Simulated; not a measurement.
Species: Og. Configuration: [Rn] 5f14 6d10 7p6 7d2 (a chosen configuration; the ground configuration is not known). All-electron calculation, scalar-relativistic Kohn-Sham, BP86, spin-polarised, spherical densities, finite nucleus; open shells are filled with parallel spins first (spin-orbit coupling, left out, can overturn this in heavy ions); Fermi nuclear charge, rms radius 6.14 fm (estimated from 0.836 A^(1/3) + 0.57 fm). Program: a radial shooting solver on a logarithmic mesh with Libxc functionals.

Local quantities along the radius. ELF = 1/(1 + alpha^2) is the electron localisation function; alpha = (tau - tau_W)/tau_unif compares the Pauli kinetic energy density with that of the uniform gas (summed over spins). tau is taken from the large components.

| r (bohr) | ELF | alpha |
|---|---|---|
| 0.001168 | 1.000 | 0.02038 |
| 0.001635 | 0.999 | 0.03071 |
| 0.002288 | 0.997 | 0.05015 |
| 0.003201 | 0.992 | 0.09083 |
| 0.00448 | 0.966 | 0.1866 |
| 0.006319 | 0.838 | 0.4402 |
| 0.008842 | 0.504 | 0.9927 |
| 0.01237 | 0.332 | 1.418 |
| 0.01731 | 0.520 | 0.9615 |
| 0.02423 | 0.745 | 0.5853 |
| 0.0339 | 0.678 | 0.6892 |
| 0.04744 | 0.366 | 1.316 |
| 0.06639 | 0.524 | 0.9537 |
| 0.0929 | 0.680 | 0.6858 |
| 0.13 | 0.361 | 1.332 |
| 0.1819 | 0.604 | 0.8103 |
| 0.2546 | 0.603 | 0.8112 |
| 0.3562 | 0.328 | 1.433 |
| 0.4985 | 0.650 | 0.7334 |
| 0.6975 | 0.442 | 1.123 |
| 0.9761 | 0.565 | 0.8781 |
| 1.377 | 0.433 | 1.144 |
| 1.927 | 0.340 | 1.393 |
| 2.696 | 0.551 | 0.9032 |
| 3.773 | 0.258 | 1.696 |
| 5.279 | 0.131 | 2.573 |
| 7.387 | 0.074 | 3.542 |
| 10.34 | 0.014 | 8.462 |
| 14.47 | 0.001 | 39.57 |

On this mesh the ELF has minima near r = 0.012, 0.047, 0.13, 0.36, 0.70, 1.6 bohr, which separate the shells, and maxima near 0.029 (0.75), 0.093 (0.68), 0.22 (0.70), 0.50 (0.65), 1.2 (0.57), 2.7 (0.55).

Cost: the run behind this took 0.38 s on one thread (processor not recorded).
